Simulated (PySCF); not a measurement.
## Frontier orbitals and the lowest excitations

W(CNtBu)(CO)5, C10H9NO5W (singlet state).
Geometry (PBE0-D3(BJ)/def2-SVP, Å), atoms numbered from 1 in this order:
```xyz
26
C10H9NO5W angstrom
W     -0.010   -0.011   -2.640
C     -0.018    0.000   -0.513
N     -0.020    0.005    0.658
C     -0.008    0.010    2.087
C      1.448    0.104    2.549
C     -0.809    1.224    2.564
C     -0.651   -1.292    2.571
H      1.915    1.028    2.179
H      1.487    0.107    3.648
H      2.029   -0.754    2.181
H     -0.817    1.254    3.663
H     -1.848    1.169    2.209
H     -0.362    2.157    2.192
H     -0.089   -2.163    2.204
H     -1.688   -1.370    2.215
H     -0.655   -1.316    3.670
C      0.006   -0.022   -4.690
O      0.018   -0.029   -5.837
C      2.055   -0.009   -2.609
O      3.200   -0.012   -2.588
C     -2.076   -0.016   -2.639
O     -3.221   -0.018   -2.632
C     -0.013    2.055   -2.638
O     -0.014    3.200   -2.634
C     -0.003   -2.076   -2.611
O      0.004   -3.221   -2.589
```

Theory: TDDFT CAM-B3LYP/def2-SVPD, vertical, gas phase, core orbitals frozen in the response, def2 core potentials past Kr in PySCF. Spin–orbit coupling is left out.

Kohn–Sham orbitals with the atoms that hold most of them (Löwdin shares over 4%, at most four atoms; ? is withheld):

```
orbital  ε (eV)                               atoms
 HOMO-3  -11.48      N3 19%, C4 17%, C5 17%, C2 14%
 HOMO-2   -7.57      W1 48%, C21 7%, C23 7%, C19 7%
 HOMO-1   -7.33      W1 48%, C17 8%, O18 6%, C21 5%
   HOMO   -7.33      W1 48%, C17 8%, O18 6%, C25 5%
   LUMO       ?                                   ?
 LUMO+1   -0.31  C23 12%, C25 12%, C19 10%, C21 10%
 LUMO+2   -0.31  C21 12%, C19 12%, C23 10%, C25 10%
```

(1) Give the leading atoms of the LUMO.

(2) What is the LUMO energy, and the HOMO–LUMO gap?

Answers

(1) C23 (bonded to O and W) 12%; C25 (bonded to O and W) 12%; C21 (bonded to O and W) 12%; C19 (bonded to O and W) 12%.

(2) ε(LUMO) = -0.47 eV; the gap is 6.86 eV (0.2520 hartree).

Within 0.005 eV of a neighbour in this list lie HOMO-1/HOMO and LUMO+1/LUMO+2.

Task: The HOMO–LUMO gap is 6.86 eV. Where does the response calculation put the lowest singlet, and from which orbitals?

Result: S1 is at 3.46 eV (f = 0.0000), 3.40 eV below the gap, made of HOMO-1/HOMO→LUMO+1/LUMO+2 (98%). Its leading pair isn't HOMO and LUMO; the energies of that pair differ by 7.02 eV. Without the coupling terms of the response equations the lowest excitation would equal the gap.

For S1 the Löwdin share of tungsten is 48% in HOMO and at most 11% in LUMO+1.

Next come S2 at 3.47 eV (f 0.0000), HOMO-1/HOMO→LUMO+1/LUMO+2 (≥50%), HOMO-2→LUMO (46%); S3 at 3.54 eV (f 0.0038), HOMO-1/HOMO→LUMO (69%), HOMO-2→LUMO+1/LUMO+2 (28%); S4 at 3.54 eV (f 0.0039), HOMO-1/HOMO→LUMO (70%), HOMO-2→LUMO+1/LUMO+2 (27%); S5 at 3.66 eV (f 0.0000), HOMO-2→LUMO (53%), HOMO-1/HOMO→LUMO+1/LUMO+2 (≥44%).

Orbitals of the list HOMO-3 to LUMO+2 that lie within 0.01 eV of each other are written together with a slash and their weights summed (≥ marks a lower bound); for degenerate orbitals outside that list single weights are arbitrary.

The run took 3.7 min wall, 7.9 min CPU (with the writing of density and orbital grids) on 2 threads, Intel Xeon 6975P-C (x86_64), no GPU, shared host, and the process peaked at 4.5 GiB of memory.
